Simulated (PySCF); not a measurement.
Two structures of C2H8BF, closed shell, reached by relaxing down either side of one saddle point (PBE0-D4/def2-TZVP). Energies are electronic, without zero-point energy. Computed with PySCF 2.14 with density fitting (its default auxiliary sets; JK sets also for MP2 and CCSD(T)) (basis: def2-TZVPP and def2-QZVPP); correlated methods freeze the cores. Extrapolation: Hartree–Fock as exp(−7.88 √X), correlation as X^−2.97. First:

```xyz
12
angstrom
B -0.0241 0.3976 1.2900
C -0.1771 -0.7126 0.2040
C -0.7220 -0.3060 -1.1599
H -0.7016 1.3850 1.2458
H 0.6093 0.1779 2.2823
H 2.0192 0.8447 -0.3552
F 1.7803 1.4827 0.2680
H 0.7277 -1.3270 0.1093
H -0.8924 -1.3992 0.6932
H -1.6647 0.2357 -1.0560
H -0.0355 0.3642 -1.6862
H -0.8980 -1.1659 -1.8111
```

Second:

B1  (-0.257, 1.176, 1.986)
C2  (0.616, -0.778, -0.427)
C3  (-0.306, -0.414, -1.578)
H4  (-1.293, 1.230, 1.389)
H5  (-0.003, 0.356, 2.821)
H6  (1.274, 0.054, -0.164)
F7  (0.652, 2.094, 1.727)
H8  (1.255, -1.628, -0.678)
H9  (0.048, -1.060, 0.465)
H10  (-0.948, 0.432, -1.323)
H11  (0.264, -0.137, -2.469)
H12  (-0.954, -1.250, -1.849)
(Å)

Task: Which bonds change from the first to the second?

Result: C₂H₇B ([BH2][CH2][CH3]) + HF → BH₂F ([BH2][F]) + C₂H₆ (CC); bonds formed: B1–F7, C2–H6; bonds broken: B1–C2, H6–F7.

Task: Give the saddle point's structure and its height above each. (Judge from chemistry; the value comes from the calculation.)

Result: The calculation gives: 79.1 kJ/mol above the first and 217.6 kJ/mol above the second (CCSD(T) at an estimated basis limit (MP2 extrapolated from triple and quadruple zeta, plus CCSD(T) − MP2 in triple zeta)).
```tsv
atom	x (Å)	y (Å)	z (Å)
B1	-0.0024	0.5083	1.3035
C2	0.1649	-0.5865	0.0078
C3	-0.4639	-0.2444	-1.3373
H4	-1.0280	1.1124	1.2155
H5	0.3531	0.0470	2.3453
H6	1.0002	0.5482	0.2604
F7	1.2198	1.5116	0.8089
H8	1.1042	-1.1460	-0.1107
H9	-0.4621	-1.2962	0.5629
H10	-1.4272	0.2482	-1.1949
H11	0.1655	0.4350	-1.9169
H12	-0.6242	-1.1376	-1.9444
```

The T1 diagnostic stays at or below 0.011. The start structure is not quite a true minimum (one mode of 79i cm⁻¹).

Labels in which every atom is bracketed show which atoms are joined, not bond orders.

For scale, one of the runs: CCSD(T)/def2-TZVPP, 236 basis functions, launched by `OMP_NUM_THREADS=4 python run.py`. Hardware: 4 CPU threads of an Intel Xeon, shared host. Wall time 19 min; peak host memory 4.6 GiB.
